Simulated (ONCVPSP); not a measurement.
Pseudopotential generation for K (Z = 19): ONCV, LDA (Perdew-Wang 92), scalar-relativistic.

ONCVPSP 4.0.1 input, shortened (lines: element, Z, core and valence counts, functional; n l f; lmax; l rc ep ncon nbas qcut; lloc lpopt rc5 dvloc0; l nproj debl; icmod fcfact rcfact), LDA (Perdew-Wang 92), scalar-relativistic:

```
  K 19.00    3    3  -001012      upf
    1    0    2.00
    2    0    2.00
    2    1    6.00
    3    0    2.00
    3    1    6.00
    4    0    1.00
    2
    0    1.70    0.00    3    8    6.00
    1    1.80    0.00    3    6    9.70
    2    1.80    0.26    4    7    6.00
    4    5    1.55    6.00
    0    2    3.30
    1    2    0.90
    2    2    1.50
    3    4.50    1.20
```

All-electron outer shells of the reference configuration (LDA (PZ), scalar-relativistic, ld1.x):

| shell | level (eV) | outermost node (bohr) | outermost maximum (bohr) |
| --- | --- | --- | --- |
| 2p | -280.03 | – | 0.26 |
| 3s | -35.18 | 0.48 | 1.07 |
| 3p | -18.83 | 0.45 | 1.15 |
| 4s | -2.43 | 1.59 | 4.03 |

Calculated quality:

```json
{"Cutoffs needed": "13 Ha and 16 Ha (the cutoffs (Ha) at which the residual kinetic energy of the hardest occupied pseudo-wave falls to 1 and 0.1 mHa per electron) The cutoffs count occupied waves only; projector 2 of the d channel, the hardest unoccupied one, needs 32 Ha at the loose tolerance.", "Ghost test": "no bound ghost flagged; no localised positive-energy state flagged", "Largest excitation error": "-67 meV (all-electron minus pseudo) for 3s1 3p6 4s1, out of 4 test configurations", "rms error of d²Exc/dni dnj": "2.47 mHa without and 0.73 mHa with the model core"}
```

Generation and tests took about 6.6 s on one core of a shared server CPU.
